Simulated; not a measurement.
Start from `COCCOC(C)=O` and change one atom or group to get `COCCO`.

PBE0-D4/def2-TZVP geometries, multiplicity 1. Each molecule was computed in one conformer, which needn't be the lowest.

| property | `COCCOC(C)=O` |
| --- | --- |
| HOMO energy (B3LYP/def2-TZVPP) / eV | -7.25 |
| HOMO energy (PBE0/def2-TZVPP) / eV | -7.47 |
| size of the dipole moment (ωB97M-V/def2-TZVPP) / D | 1.22 |
| HOMO energy (PBE/def2-TZVPP) / eV | -5.91 |
| HOMO energy (ωB97M-V/def2-TZVPP) / eV | -9.87 |
| HOMO–LUMO gap (ωB97M-V/def2-TZVPP) / eV | 12.41 |

(1) Give the same properties after the change, and the shifts. (Best estimate.)

Answers

(1) The program gave:
```tsv
property	`COCCO`	shift
HOMO energy (B3LYP/def2-TZVPP) / eV	-7.52	-0.27
HOMO energy (PBE0/def2-TZVPP) / eV	-7.74	-0.27
size of the dipole moment (ωB97M-V/def2-TZVPP) / D	2.29	1.07
HOMO energy (PBE/def2-TZVPP) / eV	-6.11	-0.20
HOMO energy (ωB97M-V/def2-TZVPP) / eV	-10.17	-0.30
HOMO–LUMO gap (ωB97M-V/def2-TZVPP) / eV	12.88	0.47
```

With PBE0 the HOMO falls by 0.27 eV and the LUMO rises by 0.95 eV, so the gap widens by about 1.22 eV. PBE moves the HOMO by -0.20 eV and ωB97M-V by -0.30 eV. Dipoles are sizes alone; their direction can turn.

Positive LUMOs are unbound, so they and the gaps depend on the basis.

B3LYP here is the variant with VWN-RPA as its local correlation; programs differ in this.

Wall times of runs on species here (13 to 18 atoms): PBE0-D4/def2-TZVPP single point (2 runs), 2.4 to 4.1 s each on 2 threads, plus one NVIDIA H100 GPU for one of the runs; PBE0-D4/def2-TZVP relaxation (2 runs), 16 to 26 s each on one NVIDIA H100 GPU, with 2 threads. The processor was AMD EPYC 7R13. The hosts and some GPUs were shared with other jobs. The program was a development build.
